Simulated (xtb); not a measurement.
xtb input:

```bash
xtb mol.xyz --gfn 2 --ohess tight --chrg 0 --uhf 2
```
mol.xyz:
```
2

Rb    -0.83488730    -0.77295162    -0.74803961
Cl     0.79984106     0.75731633     0.77773780
```

Which total energy does the run end on?

-4.64351 Eh (GFN2-xTB). This is the triplet (`--uhf 2`), not the closed-shell singlet ground state of RbCl: during the optimisation the atoms move far apart and end as a barely bound pair of nearly neutral Rb and Cl atoms.
